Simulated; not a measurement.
Input for Ga2(mu-AsH2)2(H)4 (As2Ga2H8), SMILES [AsH2][GaH2].[AsH2][GaH2] (of the two monomers; the molecule is their bridged dimer), neutral, multiplicity 1, PBE/def2-SVPD. Coordinates come from a PBE-D3(BJ)/def2-SVP optimisation. The isomer is the one that the SMILES or the coordinates give; other isomers of the formula were not compared.

Input:
```yaml
crystal:
  periodic: [false, false, false]
  atoms:
    - {symbol: Ga, position_ang: [0.79726166, 1.04260479, 0.04535340]}
    - {symbol: Ga, position_ang: [-0.79726166, -1.04260479, 0.04535340]}
    - {symbol: As, position_ang: [0.22361320, -3.25544002, -0.09897663]}
    - {symbol: H, position_ang: [1.56046337, -2.71233833, 0.44100855]}
    - {symbol: H, position_ang: [-0.26958761, -3.57702171, 1.32678629]}
    - {symbol: H, position_ang: [0.00000000, 0.00000000, 1.23224633]}
    - {symbol: H, position_ang: [2.32185016, 0.65583434, 0.04817070]}
    - {symbol: As, position_ang: [-0.22361320, 3.25544002, -0.09897663]}
    - {symbol: H, position_ang: [-1.56046337, 2.71233833, 0.44100854]}
    - {symbol: H, position_ang: [0.26958761, 3.57702171, 1.32678629]}
    - {symbol: H, position_ang: [-2.32185016, -0.65583434, 0.04817070]}
    - {symbol: H, position_ang: [-0.00000000, 0.00000000, -1.14363060]}
basis:
  gaussian:
    orbitals: def2-SVPD
hamiltonian:
  xc: {name: PBE}
```

It prints:

```
WARN dft: RAYON_NUM_THREADS=2 ignored (pool sized by the plan → 2); use --threads N
Functional definition: PBE
integrals: 0.27 GiB planned
2142 factors; their error is unknown
mean field: 1.26 GiB planned
mean field evaluation 1: about -226503.6621 eV, gradient 4.8e1 eV
mean field evaluation 2: about -226502.4469 eV, gradient 6.4e1 eV
mean field evaluation 4: about -226506.6791 eV, gradient 1.8e0 eV
mean field evaluation 8: about -226506.6885 eV, gradient 3.4e-2 eV
mean field evaluation 16: about -226506.6278 eV, gradient 5.4e-5 eV
mean field -226506.62783127 eV, -8323.9650410925 hartree, gradient 5.4e-5 eV, S^2 0.000000; 0 other end points of the search recorded, 0 dependent functions left out
reference -226506.62789199 eV, -8323.9650433239 hartree; 68, 68 occupied and 148, 148 virtual orbitals, 2142 factors
Total energy: -226506.62789199 eV, -8323.9650433239 hartree
```

The calculation finished and met its thresholds.
